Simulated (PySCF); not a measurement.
One ligand Y is varied and pulled off as a radical: Zn(CH3)1–Y. All species are isolated molecules in the gas phase. One relaxed conformer stands for each flexible species; it need not be the lowest. Multiplicities are imposed; where one is given, others were not computed. Strings in code marks are SMILES.

All values below come from B3LYP-D3(BJ)/def2-TZVP // PBE-D3(BJ)/def2-SVP in PySCF 2.14.0. All candidates: neutral, multiplicity 1. B3LYP has the VWN-RPA correlation part, as in Gaussian. 

* **HOMO**: -6.89 eV
* **HOMO–LUMO gap**: 6.24 eV
* **LUMO**: -0.64 eV

Task: Name which member has these values.
A) [Zn(CH3)(Cl)]
B) [Zn(CH3)(OH)]
C) [Zn(CH3)(NH2)]
D) [Zn(CH3)(OCH3)]

Result: D, [Zn(CH3)(OCH3)]. The others give [Zn(CH3)(Cl)]: -8.36 eV, 7.50 eV, -0.86 eV; [Zn(CH3)(NH2)]: -6.49 eV, 6.09 eV, -0.39 eV; [Zn(CH3)(OH)]: -7.72 eV, 7.01 eV, -0.71 eV
